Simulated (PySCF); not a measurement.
These compounds are isomers of formula C2H12O2Si4.

A. SMILES C=C[Si@H]([SiH3])O[SiH2]O[SiH3]
B. `O([SiH2]C(C=O)([SiH3])[SiH3])[SiH3]`
C. `O1[SiH2][SiH](O[SiH](C)C)[SiH2]1`
D. SMILES O=CCO[Si]([SiH3])([SiH3])[SiH3]

Spectrum 1. 1H NMR (500 MHz, computed): δ 10.05 (t, 1H), 3.85 (d, 2H), 3.68 (s, 9H). 13C{1H} NMR (computed): δ 212.0 (CH), 73.8 (CH2).

Spectrum 2. 1H NMR (500 MHz, computed): δ 6.80 (m, 1H), 6.02 (m, 2H), 5.80 (m, 2H), 5.30 (sept, 1H), 0.24 (d, 6H). 13C{1H} NMR (computed): δ 1.6 (CH3).

Spectrum 3. 1H NMR (500 MHz, computed): δ 6.86 (m, 1H), 6.43 (m, 1H), 6.07 (m, 1H), 5.89 (m, 1H), 5.27 (s, 3H), 4.97 (m, 1H), 4.90 (m, 1H), 3.57 (d, 3H). 13C{1H} NMR (computed): δ 150.4 (CH), 141.4 (CH2).

Spectrum 4. 1H NMR (500 MHz, computed): δ 9.94 (s, 1H), 5.22 (s, 2H), 5.05 (s, 3H), 4.07 (s, 6H). 13C{1H} NMR (computed): δ 209.4 (CH), 37.4 (C).

- PBE0/pcSseg-1 with gauge-including orbitals
- geometry from GFN2-xTB
- code: PySCF
- in vacuum, no relativistic terms, a single conformation, rapidly exchanging positions averaged

Chemical shifts δ = σref − σ; 1H, 13C vs TMS, all at this level. Where no couplings were computed, multiplicities follow the n + 1 count of equivalent neighbours, and m marks all less simple cases (inequivalent or close neighbours, rings, F or P nearby). Shifts are as computed. Against solution values, carbons near 30 ppm lie about +3 ppm off and those near 130 ppm about +5 ppm. Of 1211 compounds with measured shifts, 218 miss one by over three times the rms of a fit or turn the order of signals round; such compounds aren't used in these exercises.

**Question.** Which spectrum belongs to which compound?

**Answer.** 1–D, 2–C, 3–A, 4–B.

- Spectrum 1 (D): 2 13C signals; δC 212.0 is an aldehyde carbonyl carbon; δC 73.8 is an sp3 CH2 bonded to O, α to a carbonyl.
- Spectrum 2 (C): a single 13C signal, at 1.6 ppm (methyl carbon bonded to Si); δH 0.24 is the hydrogen on a methyl carbon bonded to Si; δH 6.80 is the hydrogen on a silicon bonded to O, 2 Si, in a 4-membered ring.
- Spectrum 3 (A): 2 13C signals; δC 150.4 is an alkene CH; δC 141.4 is a terminal =CH2 carbon.
- Spectrum 4 (B): 2 13C signals; δC 209.4 is an aldehyde carbonyl carbon; δC 37.4 is a fully substituted sp3 carbon bonded to 3 Si, α to a carbonyl.

Cost: 4 timed runs behind this (PBE0/pcSseg-1 NMR shielding; inputs of 20 atoms) took 44 s to 3.3 min of wall time each, on one thread of various AMD EPYC, Arm Neoverse and Intel Xeon processors. The hosts were shared with other jobs.
